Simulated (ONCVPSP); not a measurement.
**Pseudopotentials across the periodic table**

Generated with ld1.x 7.5 (TM, RRKJ, ultrasoft, PAW), atompaw 4.2 or ONCVPSP 4.0.1. The cutoff is in Ry: for ld1.x and atompaw files where the sum of valence levels is converged to 10 mRy in a Bessel basis, for ONCV files where the hardest occupied wave has 1 mHa per electron of residual kinetic energy. The error is the largest all-electron minus pseudo excitation energy over each file’s own test configurations (ionisations up to +4, promotions, holes and added fractions of an electron), all of which were solved. The labels leave out finer settings (local radius, basis sizes, second energies), which also bear on the numbers. Spin-polarised tests are not counted. The rows are a selection from randomly drawn settings: files with unsolved tests, undetermined cutoffs or missed reference levels are left out.

A true bound ghost makes a file unfit for plane-wave use even where its test errors are small: the radial tests pick states by their node count and pass the ghost by.

| element | potential | cutoff (Ry) | largest error (meV) | bound ghosts |
| --- | --- | --- | --- | --- |
| Ar | ONCV, PBE, non-relativistic, rc 1.10/1.35 (sp), local smoothed, core correction yes, reference 3s2 3p6, qcut 4.9/7.3, projectors 2/3 | 129 | +63 | p |
| Mo | ONCV, PBE, scalar-relativistic, rc 2.15/1.15/2.45/1.90 (spdf), local smoothed, core correction yes, reference 4s2 4p6 4d5 5s1, qcut 7.1/5.9/6.9/6.2, projectors 2/1/1/2 | 120 | +17 | none |
| Re | ONCV, PBEsol, scalar-relativistic, rc 1.55/1.30/2.65/2.15 (spdf), local smoothed, core correction yes, reference 5s2 5p6 5d5 6s2, qcut 7.8/5.3/5.9/5.1, projectors 3/2/2/2 | 274 | +10 | s |
| Au | ONCV, PBE, scalar-relativistic, rc 2.35/2.15/2.10 (spd), local smoothed, core correction yes, reference 5d10 6s1, qcut 2.7/3.6/6.3, projectors 3/3/2 | 31 | -297 | p |
| Au | ONCV, Wu-Cohen, fully relativistic, rc 1.80/1.10/1.90 (spd), local smoothed, core correction no, reference 5s2 5p6 5d10 6s1, qcut 8.8/7.7/7, projectors 2/2/2 | 283 | +7.4 | s |
| Np | ONCV, PW91, fully relativistic, rc 2.70/2.80/3.50/1.55 (spdf), local smoothed, core correction yes, reference 5f4 6s2 6p6 6d1 7s1.5 7p0.5, qcut 4.7/4.3/5/12.5, projectors 2/3/2/2 | 104 | +29 | s, p3/2, p1/2, f5/2 |

Question: Fill in the row for Cs: ONCV, PBE, scalar-relativistic, rc 2.45/3.25/3.05 (spd), local smoothed, core correction no, reference 5s2 5p6 6s1, qcut 4.1/4.9/2.6, projectors 2/2/2.

Answer: cutoff 14 Ry, largest error -19 meV, bound ghosts: none.

Question: Fill in the row for La: ONCV, PBE, scalar-relativistic, rc 2.35/1.90/4.00/3.75 (spdf), local smoothed, core correction yes, reference 5s2 5p6 5d1 6s2, qcut 5.4/4.3/3.5/3.2, projectors 2/2/2/2.

Answer: cutoff 41 Ry, largest error +67 meV, bound ghosts: none.

Question: Fill in the row for Zr: ONCV, LDA (Perdew-Zunger), fully relativistic, rc 2.00/1.80/2.60/2.05 (spdf), local smoothed, core correction yes, reference 4s2 4p6 4d2 5s2, qcut 4.8/8/5.9/6.2, projectors 2/2/2/1.

Answer: cutoff 36 Ry, largest error +9.6 meV, bound ghosts: none.

Cost: 9 timed runs behind this took 2.1 to 11 s of wall time each (median 4.8 s), on one thread (processor not recorded).
